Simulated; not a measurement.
Relaxation path of F3OSi (intended: SMILES [O][Si](F)(F)F) (positions of O1 and F3 exchanged). Calculation: PBE0/def2-TZVP, unrestricted as run.

SMILES: [O][Si](F)(F)F
```xyz
5

O     -0.4040     1.4703    -0.3544
Si     0.0638     0.0018    -0.0007
F      1.6021    -0.1791     0.2385
F     -0.7601    -0.4015     1.3000
F     -0.5018    -0.8915    -1.1833
```
Charge 0, spin multiplicity 2.

Energy above the end point at the optimiser's evaluations (trial steps that it rejected included):

(evaluation, kcal/mol): (1, 4.08); (2, 1.67); (3, 0.02); (4, 0.02); (5, 0.00); (6, 0.03); (7, 0.00); (8, 0.00); (9, 0.00)

Distances along the way (Å):

```tsv
evaluation	O1–Si2	Si2–F4	Si2–F5
1	1.58	1.59	1.59
2	1.61	1.58	1.58
4	1.65	1.57	1.57
5	1.65	1.57	1.56
7	1.65	1.56	1.56
9	1.65	1.57	1.56
```

Outcome: the intended bonds are there; minimum (Cs). <S²> = 0.75.
